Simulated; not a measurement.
## A rate constant, worked out

An elementary step of SiN2H4Cl2, closed shell (SiN₂H₄Cl₂ ([NH2][Si]([NH2])([Cl])[Cl]) → SiNHCl₂ ([NH][Si]([Cl])[Cl]) + NH₃ (still joined by a long Si–N bond); Si–N, N–H broken or loosened, N–H formed or tightened). The start structure is the reactant molecule, and the electronic barrier above it is 2.334 eV by CCSD(T) at an estimated basis limit (MP2 extrapolated from triple and quadruple zeta, plus CCSD(T) − MP2 in triple zeta). Computed with an electronic-structure code (basis: def2-TZVPP and def2-QZVPP); correlated methods freeze the cores. Extrapolation: Hartree–Fock as exp(−7.88 √X), correlation as X^−2.97. Harmonic wavenumbers at PBE0-D4/def2-TZVP, in cm⁻¹:

Start: 158, 187, 244, 263, 276, 285, 403, 405, 426, 490, 561, 833, 840, 895, 965, 1572, 1575, 3611, 3611, 3711, 3712.

Saddle: 1314i, 153, 185, 233, 266, 355, 403, 424, 554, 600, 730, 852, 870, 908, 1096, 1415, 1556, 1968, 3539, 3634, 3703.

Work out the transition-state-theory rate constant at 700 K from these numbers alone (harmonic vibrations; rotation, path degeneracy and anharmonicity left out), and the Wigner tunnelling factor. Use 1 cm⁻¹ = 1.2398 × 10⁻⁴ eV and k_B = 8.617 × 10⁻⁵ eV/K.

Zero-point energies, half the sums: start 25023/2 cm⁻¹ = 1.5512 eV; saddle, real modes only, 23444/2 cm⁻¹ = 1.4533 eV.
Barrier with zero-point energy: 2.334 + 1.4533 − 1.5512 = 2.2361 eV.
k_BT = 0.06032 eV, so the barrier is 37.07 k_BT.
Vibrational partition functions from the zero-point level, ln q = −Σ ln(1 − exp(−hν/k_BT)): start 9.195, saddle 7.819.
k = (k_BT/h) exp(ln q‡ − ln q) exp(−E0/k_BT), with log₁₀(k_BT/h in s⁻¹) = 13.16: log₁₀ k = 13.16 + (-1.376 − 37.07)/2.3026 = -3.54, so k ≈ 3 × 10^(-4) s⁻¹.
Wigner factor: 1 + (hν‡/k_BT)²/24 = 1 + (2.70)²/24 = 1.30. A change of 1 kcal/mol (0.043 eV) in the barrier would change k by a factor of 2.1 at this temperature.

The T1 diagnostic stays at or below 0.012.

Labels in which every atom is bracketed show which atoms are joined, not bond orders.

For scale, one of the runs: CCSD(T)/def2-TZVPP, 244 basis functions, launched by `dft run in.yaml --threads 4 --pin off --events-out ev --progress --plain --max-ram 9574MiB`. Hardware: 4 CPU threads of an Arm Neoverse V1, shared host. Wall time 2.4 min; peak host memory 4.6 GiB.
